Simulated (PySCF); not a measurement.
AlF₂H₄NO, neutral, multiplicity 1.

```xyz
9

Al    -0.0237    -0.2550     0.0000
F      0.7800    -0.6897    -1.4066
F      0.7800    -0.6897     1.4066
O     -1.7371    -0.2074     0.0000
H     -2.3202    -0.9687     0.0000
N      0.2399     1.7285     0.0000
H     -0.6874     2.1612     0.0000
H      0.7465     2.0484     0.8281
H      0.7465     2.0484    -0.8281
```

Geometry optimised at r2SCAN-D4/def2-SVP. The values are those of a single conformer.

Computed with PBE0/pcSseg-1 in PySCF. Non-relativistic, no solvent.

Computed absolute GIAO shielding of each atom: isotropic value and principal components (ppm):
```
atom  σ(iso)    σ11    σ22    σ33   span
----  ------  -----  -----  -----  -----
Al1    504.6  446.4  520.8  546.7  100.3
F2     370.7  328.2  341.1  442.7  114.5
F3     370.7  328.2  341.1  442.7  114.5
O4     326.3  307.0  313.8  358.1   51.1
H5      30.5   22.4   23.4   45.8   23.4
N6     237.5  232.7  238.7  241.1    8.3
H7      29.0   22.0   26.2   38.8   16.8
H8      29.3   23.1   25.2   39.7   16.6
H9      29.3   23.1   25.2   39.7   16.6
```
